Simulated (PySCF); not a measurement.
**Core levels of [PtMe(CO)3]- (SMILES [CH3][Pt-](<-[C-]#[O+])(<-[C-]#[O+])<-[C-]#[O+])**

Bonds: Pt1-C2 2.223 Å, Pt1-C6 1.925 Å, Pt1-C8 1.922 Å, Pt1-C10 1.923 Å, C6-O7 1.159 Å, C8-O9 1.159 Å, C10-O11 1.159 Å. C2 carries H3, H4, H5.

Total charge -1.

Level of theory for the core levels: PBE0/pcSseg-1 (x2c-TZVPall-2c with s functions decontracted on Pt), isolated molecule, finite nuclei, structure from PBE0-D3(BJ)/def2-SVP (PySCF 2.14 with density-fitted X2C routines).

Spinor energies are not binding energies: they lack relaxation and carry the functional's self-interaction error, while the splittings of deep shells compare well with spectra.

Problem. List the spinor energies −ε of Pt1 between 25 eV and 9 keV with their spin–orbit splittings (2c X2C, spin–orbit coupling included (SNSO)).

Solution. 
| shell | −ε (eV) | splitting (eV) |
| --- | --- | --- |
| 3s | 3253.0 |  |
| 3p1/2 | 2993.5 | 380.92 |
| 3p3/2 | 2612.6 |  |
| 3d3/2 | 2182.3 | 81.83 |
| 3d5/2 | 2100.4 |  |
| 4s | 705.6 |  |
| 4p1/2 | 595.2 | 91.06 |
| 4p3/2 | 504.1 |  |
| 4d3/2 | 323.3 | 17.15 |
| 4d5/2 | 306.2 |  |
| 4f5/2 | 73.60 | 3.40 |
| 4f7/2 | 70.20 |  |
| 5s | 103.60 |  |
| 5p1/2 | 67.77 | 15.14 |
| 5p3/2 | 52.63 |  |

The PySCF run behind this (11 atoms in its input) took 7.5 min on one thread of Intel Xeon Platinum 8488C, with a peak memory of 1.9 GiB. The host was shared with other jobs.
